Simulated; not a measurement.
All-electron atom: Sn III in [Kr] 4d10 5s1 5d1 (not the ground configuration).

Method: scalar-relativistic Kohn-Sham, SCAN, spin-polarised, spherical densities, finite nucleus; open shells are filled with parallel spins first (spin-orbit coupling, left out, can overturn this in heavy ions); meta-GGA in the generalised Kohn-Sham scheme; Fermi nuclear charge, rms radius 4.6519 fm; computed with a radial shooting solver on a logarithmic mesh with Libxc functionals.

Energy parts (Ry):
| part | energy |
|---|---|
| total | -12353.76545 |
| kinetic | 12898.36816 |
| electron-nucleus | -29796.14480 |
| Hartree | 4874.38235 |
| exchange-correlation | -330.37115 |

Orbitals (lengths in bohr, moments of r in powers of bohr; <r^-3> diverges for s and p1/2; r(max) is where P^2 peaks; r(90%) holds 90 % of the orbital's charge):
1s up: occ. 1; eigenvalue (Ry) -2137.991; r(max) 0.01878; r(90%) 0.0522
1s down: occ. 1; eigenvalue (Ry) -2137.987; r(max) 0.01878; r(90%) 0.0522
2s up: occ. 1; eigenvalue (Ry) -325.3409; r(max) 0.1060; r(90%) 0.194
2s down: occ. 1; eigenvalue (Ry) -325.3381; r(max) 0.1060; r(90%) 0.194
2p up: occ. 3; eigenvalue (Ry) -291.9555; r(max) 0.08498; r(90%) 0.178; <r^-3> 4697
2p down: occ. 3; eigenvalue (Ry) -291.9521; r(max) 0.08498; r(90%) 0.178; <r^-3> 4697
3s up: occ. 1; eigenvalue (Ry) -64.58133; r(max) 0.3070; r(90%) 0.498
3s down: occ. 1; eigenvalue (Ry) -64.57835; r(max) 0.3070; r(90%) 0.498
3p up: occ. 3; eigenvalue (Ry) -53.57491; r(max) 0.3007; r(90%) 0.506; <r^-3> 872.6
3p down: occ. 3; eigenvalue (Ry) -53.57104; r(max) 0.3007; r(90%) 0.506; <r^-3> 872.6
3d up: occ. 5; eigenvalue (Ry) -36.69921; r(max) 0.2515; r(90%) 0.495; <r^-3> 119.5
3d down: occ. 5; eigenvalue (Ry) -36.69483; r(max) 0.2515; r(90%) 0.495; <r^-3> 119.5
4s up: occ. 1; eigenvalue (Ry) -11.73227; r(max) 0.7472; r(90%) 1.18
4s down: occ. 1; eigenvalue (Ry) -11.72268; r(max) 0.7476; r(90%) 1.19
4p up: occ. 3; eigenvalue (Ry) -8.39288; r(max) 0.7894; r(90%) 1.30; <r^-3> 154.5
4p down: occ. 3; eigenvalue (Ry) -8.38422; r(max) 0.7898; r(90%) 1.30; <r^-3> 154.4
4d up: occ. 5; eigenvalue (Ry) -3.54654; r(max) 0.8853; r(90%) 1.69; <r^-3> 14.69
4d down: occ. 5; eigenvalue (Ry) -3.51926; r(max) 0.8846; r(90%) 1.66; <r^-3> 14.91
5s up: occ. 1; eigenvalue (Ry) -2.19561; r(max) 1.916; r(90%) 3.14
5d up: occ. 1; eigenvalue (Ry) -0.76664; r(max) 3.422; r(90%) 5.72; <r^-3> 1.017

The highest occupied level is 5d up at -10.431 eV. Summed over all electrons, <r^2> = 45.49 bohr^2, which gives a Langevin (diamagnetic) susceptibility term of -36 x 10^-6 cm^3/mol. The spin density at the nucleus is 49.85 e/bohr^3 (1s 0.23, 2s 0.10, 3s 0.14, 4s 0.82, 5s 48.56). The density falls to 0.001 e/bohr^3 at r = 4.47 bohr. The electron density at the nucleus is 1.964e+05 e/bohr^3 (large components only). Spin moment in Bohr magnetons: 2.

Empty levels of this run are not shown, since the potential may be unsettled where no density lies.

Time and hardware: the run behind this took 0.27 s of wall time on one thread (processor not recorded).
